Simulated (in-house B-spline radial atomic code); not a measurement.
## Binding energies in Rf33+

NIST's tabulated ground configuration is [Xe] 4f14 5d3; each binding energy is the energy of the ion with one electron taken from that subshell, relaxed, less that of the parent. Computed with a B-spline radial code for spherical atoms: Dirac-Hartree-Fock, average of configuration, Fermi nucleus of rms radius 5.95324 fm. Energies include first-order Breit, QED and recoil terms.

```json
{"subshell": "2s", "X-ray name": "L1", "binding energy (eV)": "32028.8", "-ε (eV)": "32254.6", "relaxation (eV)": "54.0"}
{"subshell": "2p1/2", "X-ray name": "L2", "binding energy (eV)": "31025.1", "-ε (eV)": "31262.0", "relaxation (eV)": "61.0"}
{"subshell": "2p3/2", "X-ray name": "L3", "binding energy (eV)": "23923.2", "-ε (eV)": "24063.8", "relaxation (eV)": "51.8"}
{"subshell": "3s", "X-ray name": "M1", "binding energy (eV)": "9231.1", "-ε (eV)": "9294.5", "relaxation (eV)": "25.3"}
{"subshell": "3p1/2", "X-ray name": "M2", "binding energy (eV)": "8771.6", "-ε (eV)": "8837.0", "relaxation (eV)": "27.3"}
{"subshell": "3p3/2", "X-ray name": "M3", "binding energy (eV)": "7066.9", "-ε (eV)": "7108.2", "relaxation (eV)": "22.6"}
{"subshell": "4s", "X-ray name": "N1", "binding energy (eV)": "3273.9", "-ε (eV)": "3291.7", "relaxation (eV)": "7.4"}
{"subshell": "4p1/2", "X-ray name": "N2", "binding energy (eV)": "3057.5", "-ε (eV)": "3075.2", "relaxation (eV)": "7.7"}
{"subshell": "4p3/2", "X-ray name": "N3", "binding energy (eV)": "2575.6", "-ε (eV)": "2585.8", "relaxation (eV)": "5.7"}
{"subshell": "4f5/2", "X-ray name": "N6", "binding energy (eV)": "1714.4", "-ε (eV)": "1721.8", "relaxation (eV)": "6.9"}
{"subshell": "4f7/2", "X-ray name": "N7", "binding energy (eV)": "1690.8", "-ε (eV)": "1697.3", "relaxation (eV)": "6.6"}
{"subshell": "5s", "X-ray name": "O1", "binding energy (eV)": "1470.8", "-ε (eV)": "1475.2", "relaxation (eV)": "1.1"}
{"subshell": "5p1/2", "X-ray name": "O2", "binding energy (eV)": "1369.3", "-ε (eV)": "1373.4", "relaxation (eV)": "1.1"}
{"subshell": "5p3/2", "X-ray name": "O3", "binding energy (eV)": "1218.2", "-ε (eV)": "1220.3", "relaxation (eV)": "0.8"}
{"subshell": "5d", "X-ray name": "O4,5", "binding energy (eV)": "1058.7", "-ε (eV)": "1060.0", "relaxation (eV)": "0.7"}
```

Relaxation = -ε minus the binding energy without Breit, QED and recoil terms.

Emission lines follow as differences of binding energies, with λ = 12398.42 eV·Å / E:

```csv
line,holes,energy (eV),wavelength (Å)
L1-M3,2s → 3p3/2,24961.9,0.49669
L3-M1,2p3/2 → 3s,14692.1,0.84388
```

Q: What does it cost to remove both a 2p1/2 and a 5p3/2 electron?

A: 32298 eV, which is 55.12 eV more than the two single binding energies together.

Q: What does it cost to remove both a 3p3/2 and a 4s electron?

A: 10430 eV, which is 88.91 eV more than the two single binding energies together.

Q: What does it cost to remove both a 2p1/2 and a 5s electron?

A: 32556 eV, which is 60.32 eV more than the two single binding energies together.

Run times: 26 timed runs behind this took 0.92 to 2.2 s of wall time each (median 0.98 s), on one thread (processor not recorded).
